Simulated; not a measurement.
All-electron atom: neutral seaborgium in [Rn] 5f14 6d2 7s2 6f2 (not the ground configuration).

Method: scalar-relativistic Kohn-Sham, r2SCAN, spin-unpolarised, spherical densities, finite nucleus; meta-GGA in the generalised Kohn-Sham scheme; Fermi nuclear charge, rms radius 5.97 fm (estimated from 0.836 A^(1/3) + 0.57 fm); computed with a radial shooting solver on a logarithmic mesh with Libxc functionals.

Energy parts (eV):
part                       energy
total                 -1100937.93
kinetic                1394885.26
electron-nucleus      -2876988.46
Hartree                 397857.93
exchange-correlation    -16692.65

Orbitals (lengths in bohr, moments of r in powers of bohr; r(max) is where P^2 peaks; r(90%) holds 90 % of the orbital's charge):
orbital,occ.,eigenvalue (eV),r(90%),r(max),<1/r>,<r>
1s,2,-165884.8,0.0205,0.006074,163.2,0.01087
2s,2,-32935.14,0.0718,0.03812,38.59,0.04557
2p,6,-25670.61,0.0734,0.03432,29.10,0.04465
3s,2,-8711.237,0.174,0.1093,13.95,0.1183
3p,6,-6750.425,0.189,0.1160,11.36,0.1262
3d,10,-5412.493,0.179,0.09582,10.31,0.1160
4s,2,-2423.073,0.361,0.2424,6.107,0.2529
4p,6,-1785.509,0.402,0.2664,5.123,0.2792
4d,10,-1273.227,0.425,0.2690,4.600,0.2884
4f,14,-776.6056,0.421,0.2286,4.249,0.2763
5s,2,-599.4518,0.714,0.4887,2.846,0.5077
5p,6,-392.6920,0.822,0.5522,2.380,0.5804
5d,10,-211.4321,0.957,0.6104,2.019,0.6620
5f,14,-44.7468,1.33,0.7019,1.526,0.8583
6s,2,-106.5989,1.53,1.000,1.245,1.082
6p,6,-55.3458,1.95,1.214,0.9586,1.357
6d,2,-15.4766,3.05,1.654,0.6299,2.023
6f,2,-0.5287,16.4,9.298,0.1115,10.74
7s,2,-16.7896,3.77,2.376,0.4785,2.645

The highest occupied level is 6f at -0.529 eV. Summed over all electrons, <r^2> = 329.4 bohr^2, which gives a Langevin (diamagnetic) susceptibility term of -261 x 10^-6 cm^3/mol. The electron density at the nucleus is 2.34e+07 e/bohr^3 (large components only).

The calculation behind this took 0.23 s of wall time on one thread (processor not recorded).
